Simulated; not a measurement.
Ideal-gas functions of F2HOSSi (`O[Si](F)(F)[S]`) radical at 400 K and 1 bar, from a frequency run at PBE0-D4/def2-TZVP.

Molar mass 115.16 g/mol, point group C1 (symmetry number 1), electronic degeneracy 2, moments of inertia 123.889, 206.832, 211.752 u Å². Harmonic wavenumbers (cm⁻¹, unscaled): 147, 188, 263, 321, 330, 336, 550, 804, 855, 981, 1008, 3925.

Use S(trans) = R[1.5 ln M + 2.5 ln T − 1.1517]; rotational temperatures θ = 24.2544 K / I; S(rot) = R[ln(√π/σ · √(T³/θAθBθC)) + 1.5]; for each mode x = 1.438777 ν̃/T, S = R[x/(eˣ − 1) − ln(1 − e⁻ˣ)] and H = RT x/(eˣ − 1); 1 cm⁻¹ = 0.0119627 kJ/mol; R = 8.31446 J/(mol·K).

By hand: the entropy, in J/(mol·K).

Translation 174.2. Rotation: θ = 0.1958, 0.1173, 0.1145 K, giving 116.7. Vibration, mode by mode: 13.71, 11.72, 9.08, 7.57, 7.36, 7.23, 3.88, 1.89, 1.63, 1.13, 1.05, 0.00, in all 66.2. Electronic 5.8. Sum 362.9 J/(mol·K).

By hand: H − E and G − E in kJ/mol, counted from the electronic energy.

Zero-point energy ½ × 9708 × 0.0119627 = 58.1; thermal vibration 14.9; translation, rotation and pV give 4 RT = 13.3. H − E = 86.3 kJ/mol, and G − E = 86.3 − 400 × 362.9/1000 = -58.9 kJ/mol.

Vibration gives 18 % of the entropy, 13.7 J/(mol·K) of it from the mode under 150 cm⁻¹: soft modes count most, and the harmonic formula is weakest for them. The sum counts one conformer and one mirror image; others add a mixing term.

Wall times of runs on this molecule (6 atoms): PBE0-D4/def2-TZVP relaxation, 68 s; PBE0-D4/def2-TZVP vibrational analysis, 83 s. They ran on 4 threads of Arm Neoverse V2. The hosts were shared, and the program was a development build.
